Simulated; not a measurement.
A geometry optimisation was started from the structure below. C2H11NSi2 (intended: SMILES C[C@H](N)[SiH2][SiH3]), every atom displaced at random, sigma 0.30 A.

```xyz
16

C     -1.8519     1.0119     0.5861
C     -0.8021     0.6064    -0.2579
N     -0.5324     0.3992    -1.5973
Si     0.2749    -0.5710     0.8390
Si     2.3577    -0.8442    -0.3548
H     -2.0382     0.1151     0.8142
H     -1.7767     1.3289     1.4829
H     -2.7037     1.8651     0.0530
H     -0.3051     1.3975    -0.3141
H     -0.9458    -0.5532    -1.1005
H      0.0678     0.0311    -2.2165
H     -0.3937    -1.9555     0.6526
H     -0.0359     0.1061     2.6353
H      1.9598    -1.5761    -1.4604
H      3.1084    -1.8892     0.7261
H      3.6169     0.5280    -0.4879
```
Charge 0, spin multiplicity 1.

Where does a relaxation with PBE0/def2-TZVP, restricted take it?

After 19 energy evaluations the energy has fallen by 251.6 kcal/mol and the intended bonds are there. Against the start: Newly counted as bonds: C1–H8 (1.32 → 1.09 Å), Si4–H13 (1.94 → 1.49 Å), Si5–H16 (1.87 → 1.49 Å). The end point (C1): minimum.

Final geometry:
Distances (Å): C1–C2 1.521, C1–H6 1.095, C1–H7 1.092, C1–H8 1.093, C2–N3 1.466, C2–Si4 1.909, C2–H9 1.096, N3–H10 1.014, N3–H11 1.013, Si4–Si5 2.345, Si4–H12 1.494, Si4–H13 1.494, Si5–H14 1.491, Si5–H15 1.488, Si5–H16 1.489; angles (°): C2–C1–H6 111.1, C2–C1–H7 111.5, C2–C1–H8 110.0, H6–C1–H7 107.6, H6–C1–H8 107.7, H7–C1–H8 108.8, C1–C2–N3 109.3, C1–C2–Si4 111.5, C1–C2–H9 108.0, N3–C2–Si4 112.9, N3–C2–H9 107.0, Si4–C2–H9 108.0, C2–N3–H10 110.4, C2–N3–H11 111.6, H10–N3–H11 106.9, C2–Si4–Si5 111.8, C2–Si4–H12 107.5, C2–Si4–H13 112.6, Si5–Si4–H12 108.7, Si5–Si4–H13 108.4, H12–Si4–H13 107.7, Si4–Si5–H14 110.8, Si4–Si5–H15 111.1, Si4–Si5–H16 110.6, H14–Si5–H15 108.0, H14–Si5–H16 107.7, H15–Si5–H16 108.4.

Bonds are judged by distance (1.2 times the sum of covalent radii, 1.32 for bridging hydrogen, 1.5 where pieces are held stiffly; atoms across a flat four-ring of two O, N, S or halogen bridges, and doubly bridged s-block atoms, are not joined).
